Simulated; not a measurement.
The numbers below are computed, except where a source is named.
Bk XLIII, 55 electrons, occupied as [Kr] 4d10 4f9.

Code: a radial shooting solver on a logarithmic mesh with Libxc functionals. Model: non-relativistic Kohn-Sham, LDA (Slater exchange, Perdew-Wang correlation), spin-unpolarised, spherical densities, point nucleus; relativity is left out, which matters for an element this heavy.

Energy parts (eV):
total: -764374.83
kinetic: 764230.23
electron-nucleus: -1719317.04
Hartree: 201501.21
exchange-correlation: -10789.23

Orbitals (lengths in bohr, moments of r in powers of bohr; r(90%) holds 90 % of the orbital's charge):
orbital,occ.,eigenvalue (eV),<r^2>,<1/r>,<r>,r(90%)
1s,2,-113709.2,0.0003246,96.40,0.01559,0.0277
2s,2,-21276.84,0.004961,22.92,0.06509,0.0996
2p,6,-20680.08,0.003635,22.97,0.05484,0.0883
3s,2,-6626.491,0.02938,9.112,0.1607,0.233
3p,6,-6333.116,0.02670,9.081,0.1521,0.226
3d,10,-5785.263,0.02006,9.031,0.1314,0.202
4s,2,-2766.983,0.1213,4.338,0.3288,0.465
4p,6,-2628.604,0.1196,4.279,0.3255,0.465
4d,10,-2372.420,0.1138,4.164,0.3156,0.461
4f,9,-2026.120,0.09629,3.988,0.2905,0.436

The highest occupied level is 4f at -2026.1 eV. The density falls to 0.001 e/bohr^3 at r = 0.95 bohr. Virial ratio -V/T = 2.00019. For comparison, the ionisation energy in NIST's Atomic Spectra Database is 1970 eV (theoretical). In exact Kohn-Sham theory the highest level is minus the ionisation energy, but local and semilocal functionals leave it too shallow, through self-interaction and a potential that decays too fast; potentials with the right tail come closer. Summed over all electrons, <r^2> = 3.417 bohr^2, which gives a Langevin (diamagnetic) susceptibility term of -2.71 x 10^-6 cm^3/mol. The electron density at the nucleus is 6.584e+05 e/bohr^3.

Beside tabulated values, note that spin-unpolarised runs miss the spin-polarisation part of the exchange energy of open shells.

Timing: the calculation behind this took 0.1 s (wall time) on one thread (processor not recorded).
